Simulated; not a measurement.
All-electron atom: Ba II in [Kr] 4d10 5s2 5p5.75 6s1.25 (fractional occupations, a model configuration). Method: Dirac Kohn-Sham, PBE, spin-unpolarised, spherical densities, point nucleus; open shells fill j = l - 1/2 first; computed with a radial shooting solver on a logarithmic mesh with Libxc functionals.

Normalised radial functions P(r) = r R(r) (large component), r in bohr:

r,4d3/2,4d5/2,6s1/2
0.001641,0.0000,0.0000,0.0169
0.00261,0.0001,0.0000,0.0244
0.004117,0.0003,0.0002,0.0336
0.006496,0.0009,0.0007,0.0435
0.01033,0.0032,0.0026,0.0505
0.0163,0.0104,0.0089,0.0465
0.02572,0.0325,0.0292,0.0206
0.04058,0.0939,0.0873,-0.0307
0.06453,0.2414,0.2299,-0.0793
0.1018,0.4904,0.4762,-0.0500
0.1606,0.6917,0.6853,0.0737
0.2555,0.4157,0.4313,0.1007
0.4031,-0.5049,-0.4748,-0.1047
0.636,-1.2243,-1.2112,-0.1323
1.003,-0.9209,-0.9323,0.2021
1.596,-0.2796,-0.2906,0.1977
2.518,-0.0300,-0.0323,-0.3150
3.973,-0.0007,-0.0008,-0.5655
6.318,0.0000,0.0000,-0.2841
9.968,0.0000,0.0000,-0.0400

4d3/2: eigenvalue -98.131 eV, 1 radial node at r = 0.322 bohr, <r> = 0.794 bohr, 90 % of the charge inside 1.20 bohr. 4d5/2: eigenvalue -95.516 eV, 1 radial node at r = 0.326 bohr, <r> = 0.804 bohr, 90 % of the charge inside 1.21 bohr. 6s1/2: eigenvalue -7.952 eV, 5 radial nodes at r = 0.0316, 0.125, 0.330, 0.777, 1.94 bohr, <r> = 4.25 bohr, 90 % of the charge inside 6.11 bohr.

The calculation behind this needed 0.12 s on one thread (processor not recorded).
